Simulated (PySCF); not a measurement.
PySCF input (TPSSh/def2-TZVPD):

```python
from pyscf import gto, scf, dft

mol = gto.M(
    atom='''
    C    -0.97869676   -0.02312708   -0.11952143
    F    -1.53614924   -0.66730619    0.88977126
    F    -1.44889541    1.20920506   -0.18780349
    Br    0.93535950   -0.13538078   -0.16001661
    ''',
    basis='def2-tzvpd',
    charge=0,
    spin=1,
    verbose=4,
)

mf = dft.UKS(mol, xc='tpssh').density_fit(auxbasis='def2-universal-jkfit')
mf.grids.level = 3
mf.conv_tol = 1e-9
mf.max_cycle = 100
mf.max_memory = 1500
mf.kernel()
if not mf.converged:
    mf = mf.newton()
    mf.kernel(mf.make_rdm1())
for _ in range(2):
    mo, _, stable, _ = mf.stability(return_status=True)
    if stable:
        break
    mf.kernel(mf.make_rdm1(mo, mf.mo_occ))
mf.analyze()
```

Output:

```
PySCF version 2.14.0

[INPUT] verbose = 4
[INPUT] num. atoms = 4
[INPUT] num. electrons = 59
[INPUT] charge = 0
[INPUT] spin (= nelec alpha-beta = 2S) = 1
[INPUT] symmetry False subgroup None
[INPUT] Mole.unit = angstrom
[INPUT] Symbol           X                Y                Z      unit          X                Y                Z       unit  Magmom
[INPUT]  1 C     -0.978696760000  -0.023127080000  -0.119521430000 AA   -1.849468835399  -0.043703847261  -0.225862768716 Bohr   0.0
[INPUT]  2 F     -1.536149240000  -0.667306190000   0.889771260000 AA   -2.902901350059  -1.261025940327   1.681423994909 Bohr   0.0
[INPUT]  3 F     -1.448895410000   1.209205060000  -0.187803490000 AA   -2.738015508039   2.285066391838  -0.354897161337 Bohr   0.0
[INPUT]  4 Br     0.935359500000  -0.135380780000  -0.160016610000 AA    1.767573283010  -0.255832596730  -0.302387568281 Bohr   0.0

nuclear repulsion = 242.797600780001
number of shells = 60
number of NR pGTOs = 274
number of NR cGTOs = 174
basis = def2-tzvpd
ecp = {}

******** <class 'pyscf.df.df_jk.DFUKS'> ********
method = DFUKS
initial guess = minao
damping factor = 0
level_shift factor = 0
DIIS = <class 'pyscf.scf.diis.CDIIS'>
diis_start_cycle = 1
diis_space = 8
diis_damp = 0
SCF conv_tol = 1e-09
SCF conv_tol_grad = None
SCF max_cycles = 100
direct_scf = False
number electrons alpha = 30  beta = 29
XC library pyscf.dft.libxc version 7.1.2
    S. Lehtola, C. Steigemann, M. J. T. Oliveira, and M. A. L. Marques,  SoftwareX 7, 1–5 (2018)
XC functionals = tpssh
    V. N. Staroverov, G. E. Scuseria, J. Tao, and J. P. Perdew,  J. Chem. Phys. 119, 12129 (2003)
radial grids:
    Treutler-Ahlrichs [JCP 102, 346 (1995); DOI:10.1063/1.469408] (M4) radial grids

becke partition: Becke, JCP 88, 2547 (1988); DOI:10.1063/1.454033
pruning grids: <function nwchem_prune>
grids dens level: 3
symmetrized grids: False
atomic radii adjust function: <function treutler_atomic_radii_adjust>
small_rho_cutoff = 0
Set gradient conv threshold to 3.16228e-05
tot grids = 63072
******** <class 'pyscf.df.df.DF'> ********
auxbasis = def2-universal-jkfit
init E= -2811.31640913983
  alpha nocc = 30  HOMO = -0.166685206705758  LUMO = -0.0245762112132478
  beta  nocc = 29  HOMO = -0.315228140179868  LUMO = -0.166685206705772

WARN: HOMO -0.166685206705758 >= LUMO -0.166685206705772

cycle= 1 E= -2811.80470041432  delta_E= -0.488  |g|= 0.539  |ddm|= 1.34
[...]
  beta  nocc = 29  HOMO = -0.3105909728858  LUMO = -0.11832202789693
  HOMO = -0.244406924954  LUMO = -0.118322027897  gap/eV = 3.43094
Extra cycle  E= -2811.89339174328  delta_E= 1.63e-10  |g|= 2.59e-05  |ddm|= 3.14e-05
converged SCF energy = -2811.89339174328  <S^2> = 0.75346624  2S+1 = 2.0034632
uhf_internal: lowest eigs of H = [0.30185208 0.31414951 0.3527216 ]
<class 'pyscf.df.df_jk.DFUKS'> wavefunction is stable in the internal stability analysis
**** SCF Summaries ****
Total Energy =                       -2811.893391743278698
Nuclear Repulsion Energy =             242.797600780001432
One-electron Energy =                -4394.373412148355783
Two-electron Energy =                 1339.682419625075681
Two-electron Coulomb Energy =         1457.215032476357919
DFT Exchange-Correlation Energy =     -117.532612851282195
HOMO-LUMO gap [eV] =                     3.430944805122698
**** MO energy ****
                             alpha | beta                alpha | beta
MO #1   energy= -482.591121530947  | -482.590679651624  occ= 1 | 1
MO #2   energy= -62.3044565624676  | -62.3042706331831  occ= 1 | 1
MO #3   energy= -56.0915270109856  | -56.0908958891955  occ= 1 | 1
MO #4   energy= -56.0874387324063  | -56.0870379856288  occ= 1 | 1
MO #5   energy= -56.0870895920479  | -56.0869346509832  occ= 1 | 1
MO #6   energy= -24.6697297424684  | -24.6663609850064  occ= 1 | 1
MO #7   energy= -24.6697254220793  | -24.6663559547237  occ= 1 | 1
MO #8   energy= -10.344278157452   | -10.3287628239108  occ= 1 | 1
MO #9   energy= -8.65114386055998  | -8.65048628882474  occ= 1 | 1
MO #10  energy= -6.47385536664889  | -6.47266966873693  occ= 1 | 1
MO #11  energy= -6.46143936597811  | -6.4606662623258   occ= 1 | 1
MO #12  energy= -6.46052102522138  | -6.4601968562276   occ= 1 | 1
MO #13  energy= -2.59695635059453  | -2.59584339590289  occ= 1 | 1
MO #14  energy= -2.59380023635201  | -2.59263532290801  occ= 1 | 1
MO #15  energy= -2.59313792667758  | -2.59231048660094  occ= 1 | 1
MO #16  energy= -2.58353438155818  | -2.58298947806672  occ= 1 | 1
MO #17  energy= -2.58352022094368  | -2.58298377603179  occ= 1 | 1
MO #18  energy= -1.29631061317387  | -1.28896245182826  occ= 1 | 1
MO #19  energy= -1.23667169600139  | -1.23045459914493  occ= 1 | 1
MO #20  energy= -0.812993375506103 | -0.80438403023728  occ= 1 | 1
MO #21  energy= -0.676974819047679 | -0.662653520289325 occ= 1 | 1
MO #22  energy= -0.583614255999869 | -0.576410169975834 occ= 1 | 1
MO #23  energy= -0.540880967113652 | -0.532438565213205 occ= 1 | 1
MO #24  energy= -0.539054785552653 | -0.507881919994718 occ= 1 | 1
MO #25  energy= -0.458914240834413 | -0.446364422664904 occ= 1 | 1
MO #26  energy= -0.434224824862354 | -0.430956528830636 occ= 1 | 1
MO #27  energy= -0.419420434110731 | -0.407691533838381 occ= 1 | 1
MO #28  energy= -0.326792397663802 | -0.316282735859592 occ= 1 | 1
MO #29  energy= -0.312981701805383 | -0.3105909728858   occ= 1 | 1
MO #30  energy= -0.244406924954397 | -0.11832202789693  occ= 1 | 0
MO #31  energy= -0.0447633357633959 | -0.029490320524793 occ= 0 | 0
MO #32  energy= 0.00805473803480054 | 0.0126625820415959 occ= 0 | 0
MO #33  energy= 0.0285609159550485 | 0.0322452472384777 occ= 0 | 0
MO #34  energy= 0.0351783654163819 | 0.0365894405721336 occ= 0 | 0
MO #35  energy= 0.0357556043991732 | 0.0393653576726249 occ= 0 | 0
MO #36  energy= 0.0592253245268946 | 0.0657216624189434 occ= 0 | 0
MO #37  energy= 0.0814138770353652 | 0.0848598618467645 occ= 0 | 0
MO #38  energy= 0.0878135865409982 | 0.0940378413684156 occ= 0 | 0
MO #39  energy= 0.0959408562218571 | 0.100082765763119  occ= 0 | 0
MO #40  energy= 0.101364596906457  | 0.106754418141364  occ= 0 | 0
MO #41  energy= 0.115879765191111  | 0.12867039115806   occ= 0 | 0
MO #42  energy= 0.125643791527499  | 0.129728803797167  occ= 0 | 0
MO #43  energy= 0.148044823404699  | 0.14985632104772   occ= 0 | 0
MO #44  energy= 0.156331955449131  | 0.159823345291941  occ= 0 | 0
MO #45  energy= 0.163692191182071  | 0.170700141721652  occ= 0 | 0
MO #46  energy= 0.166945772413319  | 0.17185261135372   occ= 0 | 0
MO #47  energy= 0.198525603674841  | 0.203696288483005  occ= 0 | 0
MO #48  energy= 0.20344449953441   | 0.213461387371723  occ= 0 | 0
MO #49  energy= 0.216258378046261  | 0.221552776150876  occ= 0 | 0
MO #50  energy= 0.262727868638453  | 0.269537048715478  occ= 0 | 0
MO #51  energy= 0.269666441881715  | 0.275228891829463  occ= 0 | 0
MO #52  energy= 0.277449354263269  | 0.283247960220038  occ= 0 | 0
MO #53  energy= 0.3019592094975    | 0.312916065821909  occ= 0 | 0
MO #54  energy= 0.314176236734296  | 0.321318300445875  occ= 0 | 0
MO #55  energy= 0.33030826525989   | 0.342515624541659  occ= 0 | 0
MO #56  energy= 0.347170299673018  | 0.352597765946232  occ= 0 | 0
MO #57  energy= 0.352491736330256  | 0.355794914240438  occ= 0 | 0
MO #58  energy= 0.384983791379343  | 0.39123131884083   occ= 0 | 0
MO #59  energy= 0.402196575024641  | 0.40629994317968   occ= 0 | 0
MO #60  energy= 0.41658467787132   | 0.425615480681308  occ= 0 | 0
MO #61  energy= 0.421969602741149  | 0.426274502335637  occ= 0 | 0
MO #62  energy= 0.427093770927372  | 0.432384853900753  occ= 0 | 0
MO #63  energy= 0.444574888756323  | 0.447629345460282  occ= 0 | 0
MO #64  energy= 0.444933753780616  | 0.448590659391885  occ= 0 | 0
MO #65  energy= 0.459268877488481  | 0.462480155447417  occ= 0 | 0
MO #66  energy= 0.501834599014183  | 0.50627320945037   occ= 0 | 0
MO #67  energy= 0.520009739364821  | 0.527375113272706  occ= 0 | 0
MO #68  energy= 0.523130246422883  | 0.528900917310844  occ= 0 | 0
MO #69  energy= 0.57904106331471   | 0.583995880493944  occ= 0 | 0
MO #70  energy= 0.591772498068433  | 0.594358319588505  occ= 0 | 0
MO #71  energy= 0.623606781477866  | 0.624851746589545  occ= 0 | 0
MO #72  energy= 0.626487949834824  | 0.635904785386257  occ= 0 | 0
MO #73  energy= 0.66226148717843   | 0.667077062920218  occ= 0 | 0
MO #74  energy= 0.672250626386002  | 0.673477761441239  occ= 0 | 0
MO #75  energy= 0.688960145339753  | 0.691922394044671  occ= 0 | 0
MO #76  energy= 0.706218146479846  | 0.712120614336141  occ= 0 | 0
MO #77  energy= 0.765391666390771  | 0.769621385094657  occ= 0 | 0
MO #78  energy= 0.787284966586384  | 0.792984549606321  occ= 0 | 0
MO #79  energy= 0.863063425679255  | 0.875146861517949  occ= 0 | 0
MO #80  energy= 0.888636153288024  | 0.909308963639286  occ= 0 | 0
MO #81  energy= 0.902176205150978  | 0.914022647323876  occ= 0 | 0
MO #82  energy= 0.951418360157091  | 0.96008658110848   occ= 0 | 0
MO #83  energy= 0.976942589811633  | 0.981381536967594  occ= 0 | 0
MO #84  energy= 1.05281118526646   | 1.06970707907623   occ= 0 | 0
MO #85  energy= 1.07671571065981   | 1.08814321293073   occ= 0 | 0
MO #86  energy= 1.10559387069078   | 1.11418611611099   occ= 0 | 0
MO #87  energy= 1.1262679082227    | 1.13569572626188   occ= 0 | 0
MO #88  energy= 1.14812339062299   | 1.1523923027904    occ= 0 | 0
MO #89  energy= 1.18586560657204   | 1.19450955136915   occ= 0 | 0
MO #90  energy= 1.20848254973621   | 1.21719656910828   occ= 0 | 0
MO #91  energy= 1.24245046544149   | 1.24772668085333   occ= 0 | 0
MO #92  energy= 1.28893029396165   | 1.29214946243323   occ= 0 | 0
MO #93  energy= 1.4453360938869    | 1.46067989830411   occ= 0 | 0
MO #94  energy= 1.45881962955079   | 1.47152270389129   occ= 0 | 0
MO #95  energy= 1.47444555381325   | 1.47769827732202   occ= 0 | 0
MO #96  energy= 1.47696828686885   | 1.48453363696276   occ= 0 | 0
MO #97  energy= 1.4775052667955    | 1.48584236604949   occ= 0 | 0
MO #98  energy= 1.49880246390032   | 1.50739524422017   occ= 0 | 0
MO #99  energy= 1.50308366393483   | 1.50952116491429   occ= 0 | 0
MO #100 energy= 1.51554119970027   | 1.53973701527058   occ= 0 | 0
MO #101 energy= 1.5884796946347    | 1.61140357677943   occ= 0 | 0
MO #102 energy= 1.65561417054176   | 1.66287519845206   occ= 0 | 0
MO #103 energy= 1.67154274978121   | 1.67719009347441   occ= 0 | 0
MO #104 energy= 1.69744088113604   | 1.70166844903312   occ= 0 | 0
[...]
```
